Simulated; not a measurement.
At II, 84 electrons, occupied as [Hg] 6p4 (the NIST ground configuration). All-electron calculation, scalar-relativistic Kohn-Sham, SCAN, spin-polarised, spherical densities, finite nucleus; open shells are filled with parallel spins first (spin-orbit coupling, left out, can overturn this in heavy ions); meta-GGA in the generalised Kohn-Sham scheme; Fermi nuclear charge, rms radius 5.5391 fm. Program: a radial shooting solver on a logarithmic mesh with Libxc functionals.

Local quantities along the radius. ELF = 1/(1 + alpha^2) is the electron localisation function; alpha = (tau - tau_W)/tau_unif compares the Pauli kinetic energy density with that of the uniform gas (summed over spins). tau is taken from the large components.

r (bohr),ELF,alpha
0.000686,1.000,0.02001
0.0009298,1.000,0.02158
0.00125,0.999,0.02393
0.001694,0.999,0.02765
0.002296,0.999,0.03357
0.003112,0.998,0.04346
0.004217,0.996,0.06103
0.00567,0.991,0.09384
0.007684,0.973,0.1653
0.01041,0.900,0.3331
0.01411,0.657,0.7230
0.01898,0.375,1.292
0.02572,0.378,1.283
0.03485,0.629,0.7684
0.04724,0.742,0.5897
0.06402,0.544,0.9150
0.08607,0.351,1.360
0.1167,0.609,0.8015
0.1581,0.680,0.6866
0.2143,0.311,1.489
0.2881,0.533,0.9358
0.3904,0.711,0.6379
0.5291,0.399,1.227
0.7171,0.435,1.140
0.9718,0.668,0.7047
1.307,0.437,1.134
1.771,0.412,1.195
2.4,0.665,0.7096
3.252,0.618,0.7859
4.373,0.211,1.933
5.926,0.011,9.582
8.032,0.000,104.8

On this mesh the ELF has minima near r = 0.022, 0.086, 0.21, 0.62, 1.5 bohr, which separate the shells, and maxima near 0.047 (0.74), 0.14 (0.71), 0.39 (0.71), 0.97 (0.67), 2.8 (0.69).

The calculation behind this needed 0.48 s of wall time on one thread (processor not recorded).
